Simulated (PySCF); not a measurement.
Species: C₃H₉F₂Si₂ (doublet state).
Cartesian coordinates in Å at the GFN2-xTB level; atoms count from 1:
```
atom  x, y, z in Å
C1    -1.338   -1.429   -0.762
C2    -0.835   -0.379    0.160
Si3    0.766   -0.445    1.074
Si4    2.379    0.800   -0.075
C5    -1.519    0.924    0.044
F6    -1.117    1.800    1.003
F7    -1.227    1.562   -1.148
H8    -0.757   -2.340   -0.661
H9    -2.387   -1.657   -0.550
H10   -1.296   -1.095   -1.803
H11    0.573    0.080    2.430
H12    1.107   -1.871    1.179
H13    1.989    2.197   -0.248
H14    3.647    0.769    0.661
H15    2.627    0.231   -1.404
H16   -2.620    0.864    0.088
```

The hyperfine couplings belong to this conformer and change with its torsions.

The species is `C[C]([SiH2][SiH3])C(F)F` [radical].

Method used: UKS B3LYP, pcH-1 on C F H Si, non-relativistic, mean-field spin-orbit, GIAO in PySCF 2.14.0. One conformer (not necessarily the lowest) at the GFN2-xTB geometry, without solvent, vibrations or thermal averaging. Couplings are sensitive to structure, and on GFN2-xTB geometries they can be far from those on DFT ones. No stability test was run, so a lower SCF solution isn't excluded.

Question: What is the g tensor, term by term?

Answer: 
```json
{"Δg (ppm)": "relativistic mass correction", "1": "-150", "2": "-150", "3": "-150"}
{"Δg (ppm)": "gauge correction", "1": "-1", "2": "46", "3": "21"}
{"Δg (ppm)": "orbital Zeeman/spin–orbit", "1": "21", "2": "177", "3": "806"}
{"Δg (ppm)": "total", "1": "-131", "2": "72", "3": "676"}
```

So g = 2.00219, 2.00239, 2.00300 and g_iso = 2.00253; the tensor is rhombic: the two nearest values differ by 25 % of g3 − g1. 

Question: What are the electron Larmor frequencies g μB B/h along the three axes at 330 mT?

Answer: 9.2476, 9.2486, 9.2514 GHz for g1, g2 and g3, a range of 3.7 MHz.

Question: At 9.452 GHz, how far is the centre of the isotropic spectrum from where a free electron (g = 2.002319) resonates?

Answer: B = hν/(g μB) with μB/h = 13.99624 MHz/mT gives 337.27 mT for the free electron and 337.24 mT at g_iso, 0.03 mT lower.

Question: How much does each term add to the isotropic shift?

Answer: The orbital-Zeeman/spin–orbit term 335, the mass correction -150 and the gauge correction 22 ppm, for a total of 206 ppm. The orbital-Zeeman/spin–orbit term is the largest in size. The mass correction is the same along every axis, so the anisotropy comes from the other two: their spans along these axes are 47 (gauge) and 785 ppm (orbital Zeeman/spin–orbit).

Question: In a frozen sample, at which fields do the three g values resonate at 9.5, 34, 94 and 263 GHz (hyperfine left aside), and which band first spreads them over more than twice a line width of 0.5 mT?

Answer: 
```
band    GHz  B(g3) mT  B(g2) mT  B(g1) mT  spread mT
   X    9.5    338.87    338.97    339.01       0.14
   Q   34.0   1212.80   1213.16   1213.28       0.49
   W   94.0   3353.02   3354.03   3354.37       1.35
   J  263.0   9381.33   9384.16   9385.11       3.78
```

The spread grows in proportion to the frequency. W band is the first where it exceeds 1.0 mT.

The largest Mulliken spin populations are on C2 (+0.92) and C1 (-0.08). C2 is the only atom above +0.15. The positive populations add up to 1.16 and the negative ones to -0.16, together 2S = 1. The angles at C2 add up to 358.1°, so it is nearly planar.

The HOMO–LUMO gaps are 6.40 eV among the α and 5.34 eV among the β orbitals.

Cost: the PySCF run behind this (16 atoms in its input) took 78 s (wall time) on one thread of Arm Neoverse V2, with a peak memory of 0.97 GiB. The host was shared with other jobs.
